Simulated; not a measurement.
Question: Numerical settings for the bohrium ion Bh+, [Rn] 5f14 6d4 7s2. Method: scalar-relativistic Kohn-Sham, r2SCAN, spin-polarised, spherical densities, finite nucleus; open shells are filled with parallel spins first (spin-orbit coupling, left out, can overturn this in heavy ions); meta-GGA in the generalised Kohn-Sham scheme; Fermi nuclear charge, rms radius 5.97 fm (estimated from 0.836 A^(1/3) + 0.57 fm); computed with a radial shooting solver on a logarithmic mesh with Libxc functionals. The defaults (mesh step 0.008 in ln r, mesh end at 40 bohr or more with all orbitals vanishing there, Anderson mixing 0.5 over 9 steps, residual threshold near 1e-9 with the energy settled to 1e-9 hartree or 1e-11 of itself, here a cap of 71 iterations) give E = -41484.807 hartree and 7s at -13.776 eV in 13 iterations. Times are rough (one thread of a shared host). One setting is changed at a time: mesh step in ln r 0.2; mesh step in ln r 0.05; mesh step in ln r 0.12; mesh end (bohr) 2; mesh end (bohr) 20; residual threshold 1e-05; residual threshold 0.1; mixing 0.2; linear mixing, mixing 0.5; linear mixing, mixing 0.8; mixing history 20; iteration cap 8. Which runs fail to converge, and which converge to a wrong energy?

Answer: Not converged within the cap: mesh step in ln r 0.2; mesh step in ln r 0.12; linear mixing, mixing 0.8; iteration cap 8. Settled on a wrong energy, with an occupied level pushed above zero by the early mesh end: mesh end (bohr) 2 (+19.8 hartree). Apart from these: settings that end as converged yet miss the energy by more than 1 mhartree: mesh step in ln r 0.05 (+0.00295 hartree).

Time and hardware: 13 timed runs behind this (5 unconverged or failed) lasted 0.01 to 2.9 s of wall time each (median 0.25 s), on one thread of Intel Xeon 6975P-C. The machines were shared, so the times are rough.
